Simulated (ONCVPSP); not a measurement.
**indium: ONCV pseudisation with PBE, scalar-relativistic reference atom.**

* Element: indium
* Generator: ONCVPSP 4.0.1
* Type: optimised norm-conserving Vanderbilt (ONCV)
* Functional: PBE
* Relativity: scalar-relativistic
* Frozen core: [Kr]
* Valence charge: 13
* Reference configuration: 4d10 5s2 5p1
* Partial waves: 5s: rc 1.45 bohr, ncon 4, nbas 8, qcut 4.1 1/bohr, local; 5p: rc 2.20 bohr, ncon 4, nbas 8, qcut 3.8 1/bohr, 2 projectors, debl 1.1 Ha; 4d: rc 1.45 bohr, ncon 4, nbas 9, qcut 10.7 1/bohr, 1 projector; f scattering state at 0.09 Ha: rc 2.15 bohr, ncon 3, nbas 8, qcut 5.6 1/bohr, 2 projectors, debl 1.6 Ha
* Local potential: the s channel
* Core correction: none

(1) Does this generation succeed?

Answers

(1) No. ONCVPSP 4.0.1 stopped with "optimize: ERROR ps0norm > uunorm, code will stop": the continuity conditions at rc already need more norm inside rc than the all-electron wave has, so norm conservation cannot be met. It happened in the s channel.

Timing: the ONCVPSP run behind this lasted 0.33 s of wall time on one thread (processor not recorded).
